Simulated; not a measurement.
Species: SeO2, charge 1, doublet. SeO2+ (parent SMILES O=[Se]=O, doublet).
B3LYP-D3(BJ)/def2-TZVP minimum from the program:
```
Se
O 1 1.5820
O 1 1.7306 2 104.39
```
Charge +1, spin multiplicity 2.

Total energies in aug-cc-pVDZ, 17 correlated electrons, 16 frozen orbitals. UHF or UKS for unpaired electrons; spin-orbit terms are left out. Cores are frozen in correlated methods (noble-gas shells, and filled d and f shells in the p block). No relativity. The determinant of O2Se+ (parent SMILES O=[Se]=O, doublet) is a saddle point of the SCF energy; a lower one exists, which strains HF and MP2. The spin of O2Se+ (parent SMILES O=[Se]=O, doublet) was assumed. The determinant used isn't the lowest in SCF energy, but its CCSD(T) energy lies below that of the lowest SCF solution found.

```json
[
 {"method": "HF", "program": "unnamed code", "energy (Eh)": "-2549.07581", "minus CCSDT(Q) (mEh)": "538.23"},
 {"method": "MP2", "program": "unnamed code", "energy (Eh)": "-2549.57340", "minus CCSDT(Q) (mEh)": "40.64"},
 {"method": "CCSD", "program": "unnamed code", "energy (Eh)": "-2549.58178", "minus CCSDT(Q) (mEh)": "32.26"},
 {"method": "CCSD(T)", "program": "unnamed code", "energy (Eh)": "-2549.60753", "minus CCSDT(Q) (mEh)": "6.52"},
 {"method": "CCSDT(Q)", "program": "unnamed code", "energy (Eh)": "-2549.61404", "minus CCSDT(Q) (mEh)": "0.00"}
]
```

Rough core times of the program's runs on a shared machine: CCSD(T) 70 s, CCSDT(Q) 9 min.
